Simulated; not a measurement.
Values are calculated unless marked as measured or tabulated.
Ce4+, 54 electrons, occupied as [Kr] 4d10 5s2 5p5 6p1 (not the ground configuration). Level of theory: scalar-relativistic Kohn-Sham, LDA (Slater exchange, Perdew-Zunger correlation), spin-polarised, spherical densities, finite nucleus; open shells are filled with parallel spins first (spin-orbit coupling, left out, can overturn this in heavy ions); Fermi nuclear charge, rms radius 4.8771 fm (a radial shooting solver on a logarithmic mesh with Libxc functionals).

Unscreened Slater integrals over Kohn-Sham orbitals (cm^-1). They are taken over the spin-up orbitals. Empty in this configuration: 5d.

| integral | value |
|---|---|
| F0(6p,6p) | 57985 |
| F2(6p,6p) | 31930 |
| F0(6p,5p) | 71061 |
| F2(6p,5p) | 22490 |
| G0(6p,5p) | 4406.2 |
| G2(6p,5p) | 6209.4 |
| F0(6p,5s) | 72265 |
| G1(6p,5s) | 7108.4 |
| F0(6p,4d) | 77190 |
| F2(6p,4d) | 11475 |
| G1(6p,4d) | 2685.6 |
| G3(6p,4d) | 2803.9 |
| F0(6p,5d) | 68068 |
| F2(6p,5d) | 27018 |
| G1(6p,5d) | 10829 |
| G3(6p,5d) | 9822.6 |
| F0(5p,5p) | 122290 |
| F2(5p,5p) | 66449 |
| F0(5p,5s) | 128780 |
| G1(5p,5s) | 87249 |
| F0(5p,4d) | 151120 |
| F2(5p,4d) | 46046 |
| G1(5p,4d) | 13435 |
| G3(5p,4d) | 13197 |
| F0(5p,5d) | 106430 |
| F2(5p,5d) | 54343 |
| G1(5p,5d) | 65010 |
| G3(5p,5d) | 40880 |
| F0(5s,5s) | 136840 |
| F0(5s,4d) | 165980 |
| G2(5s,4d) | 19144 |
| F0(5s,5d) | 110170 |
| G2(5s,5d) | 43855 |
| F0(4d,4d) | 268300 |
| F2(4d,4d) | 136650 |
| F4(4d,4d) | 91469 |
| F0(4d,5d) | 122970 |
| F2(4d,5d) | 29296 |
| F4(4d,5d) | 13235 |
| G0(4d,5d) | 6925.0 |
| G2(4d,5d) | 8424.4 |
| G4(4d,5d) | 7006.8 |
| F0(5d,5d) | 96206 |
| F2(5d,5d) | 51500 |
| F4(5d,5d) | 34888 |

Derived for the open shells (J is the average intra-shell exchange parameter used in DFT+U). 5p: J = F2/5 = 13290 cm^-1. 6p: J = F2/5 = 6386 cm^-1.

The run behind this took 0.3 s on one thread of Arm Neoverse N1. The host was shared with other jobs, which can slow a run.
